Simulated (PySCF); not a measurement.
## Pr(NC)3 at several levels of theory

Computed with PySCF 2.14.0 (density fitting, no spin-orbit coupling) at the geometry relaxed with PBE0:

```xyz
7
Pr(NC)3 (singlet in the valence; each metal's 4f electrons, 2 of them, lie in its core potential, out of spins and levels)
Pr    0.0000    0.0000    0.0000
N     2.2960    0.0000    0.0000
C     3.4831    0.0000    0.0000
N    -1.1480    1.9884    0.0000
C    -1.7416    3.0164    0.0000
N    -1.1480   -1.9884    0.0000
C    -1.7415   -3.0165    0.0000
```

```json
{"level": "PBE0", "basis": "Pr lcecp-1-SVP with ECP48, N def2-SVP, C def2-SVP", "state": "singlet", "HOMO (eV)": "-8.62", "gap (eV)": "5.18", "charge on Pr1 (e)": "1.46", "population of f-type functions on Pr1 (polarisation alone where 4f lies in the core)": "0.07", "dipole about the centre of mass (D)": "0.00", "largest force component (eV/Å)": "0.00"}
{"level": "PBE0", "basis": "Pr lcecp-1-TZVP with ECP48, N def2-TZVP, C def2-TZVP", "state": "singlet", "HOMO (eV)": "-8.77", "gap (eV)": "5.34", "charge on Pr1 (e)": "1.80", "population of f-type functions on Pr1 (polarisation alone where 4f lies in the core)": "0.08", "dipole about the centre of mass (D)": "0.00", "largest force component (eV/Å)": "0.93"}
```

In the lcecp rows the 4f levels are missing from HOMO and gap, and the state counts the valence alone.

Charges are Mulliken's, which hang on the basis. The relaxation used the grid (50, 194), these runs (75, 302) or, all-electron (x2c bases, spin-free X2C Hamiltonian), (99, 590).

A further run in the first row's basis gives HOMO (eV) -12.62, gap (eV) 11.84, charge on Pr1 (e) 1.83, population of f-type functions on Pr1 (polarisation alone where 4f lies in the core) 0.07, dipole about the centre of mass (D) 0.00, largest force component (eV/Å) 2.84. Which level was it?
A. PBE
B. HF

B. The others give HOMO -7.02 eV (PBE).

In the first row's basis the gap widens with exact exchange: 2.8 eV for PBE (none); 5.2 eV for PBE0 (a fixed share); 11.8 eV for Hartree–Fock (rising or full at long range).

A frequency check found unstable modes (1, the lowest at -26 cm⁻¹), so the relaxed geometry is a saddle point, or these are noise. An lcecp potential fixes the number of 4f electrons, so in runs with it no electron can move into or out of that shell.

Run times: 4 timed runs behind this (inputs of 7 atoms) took 4 to 22 s of wall time each, on 2 threads of Arm Neoverse V1. The hosts were shared with other jobs.
